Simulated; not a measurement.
Trial structure: GeH3 (intended: SMILES [GeH3]), every atom displaced at random, sigma 0.20 A.

```xyz
4

Ge     0.1451    -0.1171     0.4697
H     -0.8519    -0.9027    -0.3870
H     -0.6750     1.1304    -0.0230
H      1.3818    -0.1107    -0.0597
```
Charge 0, spin multiplicity 2.

Task: Where does a relaxation with frozen-core MP2/def2-TZVP, unrestricted take it?

Result: After 5 energy evaluations the energy has fallen by 18.9 kcal/mol and the intended bonds are there. The end point (C3v): minimum.

Final geometry:
```xyz
4

Ge    -0.0209    -0.0597     0.3368
H     -0.8283    -1.1441    -0.3709
H     -0.6055     1.3264     0.0810
H      1.4547    -0.1227    -0.0469
```

At the end point <S²> of the reference = 0.75. Bonds are judged by distance (1.2 times the sum of covalent radii, 1.32 for bridging hydrogen, 1.5 where pieces are held stiffly; atoms across a flat four-ring of two O, N, S or halogen bridges, and doubly bridged s-block atoms, are not joined).
